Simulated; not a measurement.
# One elementary step

Start structure (CH₆InNO, singlet), relaxed at PBE0-D4/def2-TZVP:

```json
{"atom": "In1", "x (Å)": "-0.0963", "y (Å)": "0.3234", "z (Å)": "-0.1221"}
{"atom": "O2", "x (Å)": "-0.6756", "y (Å)": "2.1053", "z (Å)": "0.5720"}
{"atom": "N3", "x (Å)": "-0.1786", "y (Å)": "0.4226", "z (Å)": "-2.1287"}
{"atom": "H4", "x (Å)": "-0.1905", "y (Å)": "1.3438", "z (Å)": "-2.5409"}
{"atom": "C5", "x (Å)": "0.3225", "y (Å)": "-1.3235", "z (Å)": "1.1723"}
{"atom": "H6", "x (Å)": "-0.7437", "y (Å)": "2.1449", "z (Å)": "1.5276"}
{"atom": "H7", "x (Å)": "0.3821", "y (Å)": "-0.1987", "z (Å)": "-2.6906"}
{"atom": "H8", "x (Å)": "-0.5558", "y (Å)": "-1.5402", "z (Å)": "1.7814"}
{"atom": "H9", "x (Å)": "0.5850", "y (Å)": "-2.2094", "z (Å)": "0.5952"}
{"atom": "H10", "x (Å)": "1.1508", "y (Å)": "-1.0680", "z (Å)": "1.8339"}
```

The step: CH₆InNO ([CH3][In]([NH2])[OH]) → CH₄InN ([CH3][In][NH]) + H₂O (still joined by a long In–O bond); bonds formed: O2–H4; bonds broken: N3–H4; bonds weakened to dative contacts: In1–O2. Computed with an electronic-structure code (basis: def2-TZVPP and def2-QZVPP); correlated methods freeze the cores. Filled d shells of the heavier atoms are correlated. Core potentials replace the inner electrons of the atoms past krypton. The def2 sets are not built for correlating such inner shells, so the correlated values are less sure here. Extrapolation: Hartree–Fock as exp(−7.88 √X), correlation as X^−2.97. Energies below are by CCSD(T) at an estimated basis limit (MP2 extrapolated from triple and quadruple zeta, plus CCSD(T) − MP2 in triple zeta).

(1) What are the electronic barrier and the energy of the step, from the start structure to the end structure? (To be estimated.)

T1 diagnostic: at most 0.022.

## Answers

(1) Computed: Barrier 1.888 eV; step energy 1.734 eV (uphill); reverse barrier, their difference, 0.153 eV. Barrier and step energy count from the start structure, the reverse barrier from the end structure.

The saddle point: One imaginary mode of 833i cm⁻¹.
| pair | start (Å) | saddle (Å) | end (Å) |
| --- | --- | --- | --- |
| O2–H4 | 3.24 | 1.13 | 1.00 |
| In1–O2 | 2.00 | 2.30 | 2.47 |
| N3–H4 | 1.01 | 1.42 | 1.79 |

Zero-point energy (harmonic, PBE0-D4): ZPE is 1.999 eV at the start and 1.902 eV at the saddle, so the barrier goes from 1.888 to 1.791 eV.

Labels in which every atom is bracketed show which atoms are joined, not bond orders.

For scale, one of the runs: CCSD(T)/def2-TZVPP, 227 basis functions, launched by `dft run in.yaml --threads 4 --pin off --events-out ev --progress --plain --max-ram 9574MiB`. The run took 2.6 min on 4 CPU threads of an Arm Neoverse V1 (shared host), with 4.3 GiB of host memory at its peak.
